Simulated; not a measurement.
Two members of one family (Series CdX2), computed with an electronic-structure code in the gas phase; def2 core potentials for Cd, no spin–orbit coupling. The two geometries come from different levels. Binding counts from free atoms in the multiplicity of their measured ground term, without zero-point energy. A dash marks a value that wasn't run or was left out as unsound. The structures are stationary points that may keep the symmetry of their start.

First: CdMe2 (singlet, charge 0, PBE0-D4/def2-TZVP geometry).

```xyz
9

Cd    0.000    0.000    0.000
C     0.288    1.060   -1.806
H     1.351    1.130   -2.045
H    -0.114    2.072   -1.727
H    -0.216    0.555   -2.632
C    -0.287   -1.059    1.807
H     0.034   -2.097    1.698
H    -1.342   -1.055    2.090
H     0.287   -0.605    2.615
```

```tsv
level	HOMO (eV)	LUMO (eV)	gap (eV)	vertical IE (eV)	vertical triplet (eV)	binding per atom (eV)
PBE-D4/def2-SVP	-5.68	-0.62	5.06	–	–	3.36
PBE-D4/def2-TZVP	-5.77	-0.68	5.09	8.78	4.91	3.35
r2SCAN-D4/def2-TZVP	-5.95	-0.34	5.61	8.71	4.92	3.33
PBE0-D4/def2-TZVP	-6.84	0.00	6.84	8.84	5.08	3.33
LC-ωPBE/def2-TZVP	-9.49	1.79	11.28	–	–	3.34
```

Metal–donor distances: 2 × C 2.11 Å.

Second: Cd(vinyl)2 (singlet, charge 0, PBE0-D4/def2-SVP geometry).

```
atom   x (Å)   y (Å)   z (Å)
 Cd1  -0.200   0.372  -0.243
  C2  -2.105  -0.353   0.248
  C3  -2.436  -1.652   0.266
  H4  -2.901   0.356   0.515
  H5  -1.729  -2.454   0.019
  H6  -3.446  -1.992   0.532
  C7   1.714   1.080  -0.718
  C8   2.758   1.052   0.121
  H9   1.901   1.502  -1.715
 H10   2.696   0.656   1.142
 H11   3.749   1.433  -0.167
```

Estimate the same table for the second.


```
              level  HOMO (eV)  LUMO (eV)  gap (eV)  vertical IE (eV)  vertical triplet (eV)  binding per atom (eV)
    PBE-D4/def2-SVP      -5.91      -1.43      4.48                 –                      –                   3.99
   PBE-D4/def2-TZVP      -5.99      -1.55      4.44              8.68                   4.22                   3.96
r2SCAN-D4/def2-TZVP      -6.20      -1.32      4.87              8.72                   3.92                   3.87
  PBE0-D4/def2-TZVP      -7.13      -0.72      6.41              8.92                   4.05                   3.89
  LC-ωPBE/def2-TZVP      -9.74       1.25     10.99                 –                      –                   3.87
```

Metal–donor distances: 2 × C 2.10 Å.

Wall times: PBE-D4/def2-SVP single point (2 runs, 9 to 11 atoms), 0.65 to 0.95 s each; LC-wPBE/def2-TZVP single point (2 runs, 9 to 11 atoms), 1.1 to 2.1 s each; PBE-D4/def2-TZVP single point (6 runs, 9 to 11 atoms), 0.95 to 7.5 s each; PBE0-D4/def2-TZVP relaxation (9 atoms), 4.2 s; PBE0-D4/def2-TZVP single point (6 runs, 9 to 11 atoms), 1.4 to 8 s each; r2SCAN-D4/def2-TZVP single point (6 runs, 9 to 11 atoms), 1.9 to 19 s each; PBE0-D4/def2-SVP relaxation (11 atoms), 36 s. They ran on 4 threads of Arm Neoverse V1. Launch command: `dft run in.yaml --threads 4 --pin off --events-out ev --progress --plain --max-ram 3916MiB`. This isn't a like-for-like benchmark. The hosts were shared, and the program was a development build.
